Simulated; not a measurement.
Reactions of C$_{2}$H$_{6}$O$_{3}$S, SMILES `COC(O)(O)S`.

Gas-phase electronic energies from the program, PBE0-D4/def2-TZVP geometries. CBS: MP2 limit from def2 TZ/QZ plus the TZ coupled-cluster correction, frozen cores. This one scheme is used for every species, atoms too. For atomizations the MP2-based limit and the directly extrapolated one differ by several kJ/mol either way, and by 10 to 25 for some Ge, Se and Sn compounds, so smaller differences from it don't rank the levels. Functionals use def2-TZVPP. No spin–orbit coupling; open shells (•) take unrestricted orbitals. Spin–orbit coupling would lower the free atoms: a little for C, O, S. Elements past krypton have def2 core potentials. For In, Mo, Se outer-core shells are correlated without core-valence functions, so the limit isn't a true one: a few kJ/mol of doubt a bond, and 10 to 20 or more in all where bonds break to atoms. Scalar relativity is left out up to krypton. Each species was taken in one conformer, which may not be the lowest.

```
                                                                                              reaction  HF/CBS(def2) (eV)  B2PLYP (eV)  MP2/CBS(def2) (eV)  CCSD(T)/CBS(def2) (eV)
                                                                   `COC(O)(O)S` + H₂ → `COC(O)S` + H₂O              -0.61        -0.52               -0.53                   -0.52
                                                                            `COC(O)(O)S` → `COS(=O)OC`               1.01         0.65                0.64                    0.77
                                      `COC(O)(O)S` + `[Cl][InH][SeH]` → `C[Se][InH][Cl]` + `OC(O)(O)S`              -0.29        -0.40               -0.51                   -0.44
`COC(O)(O)S` + `C[O][Mo]([OH])([F])([F])([F])[Cl]` → `C[O][Mo]([F])([F])([F])([Cl])[O]C` + `OC(O)(O)S`              -0.23        -0.29               -0.31                   -0.26
                                                                `COC(O)(O)S` → 2 C• + 6 H• + 3 O• + S•              31.25        45.86               47.83                   46.63
                                                        `COC(O)(O)S` → `[CH2]` (triplet) + `OC(O)(O)S`               2.56         3.95                4.12                    4.03
                                                                   `COC(O)(O)S` + H₂ → `COC(O)O` + H₂S              -1.08        -0.81               -0.66                   -0.73
                                                              `COC(O)(O)S` + H₂S → `OC(O)(S)S` + CH₃OH               0.51         0.37                0.27                    0.34
                                                              `COC(O)(O)S` + H₂O → `OC(O)(O)S` + CH₃OH               0.01         0.07                0.17                    0.14
```

Largest T1 diagnostic: 0.025, for `C[O][Mo]([OH])([F])([F])([F])[Cl]`.

Wall-clock times of runs on species here (2 to 15 atoms): PBE0-D4/def2-TZVPP single point (15 runs), 0.05 to 5.5 s each on 2 to 4 threads, plus one NVIDIA H100 GPU for 2 of the runs; PBE0-D4/def2-TZVP relaxation (15 runs), 0.15 s to 1.8 min each on 2 to 4 threads, plus one NVIDIA H100 GPU for 2 of the runs; CCSD(T)/def2-TZVPP single point (15 runs), 0.1 s to 7.1 min each on 2 to 4 threads, plus one NVIDIA H100 GPU for 2 of the runs; PBE0-D4/def2-TZVP vibrational analysis (14 runs), 0.15 s to 5.1 min each on 2 to 4 threads, plus one NVIDIA H100 GPU for 2 of the runs. They ran on various AMD EPYC, Arm Neoverse and Intel Xeon processors (where recorded). Some hosts and some GPUs were shared, and the program was a development build.
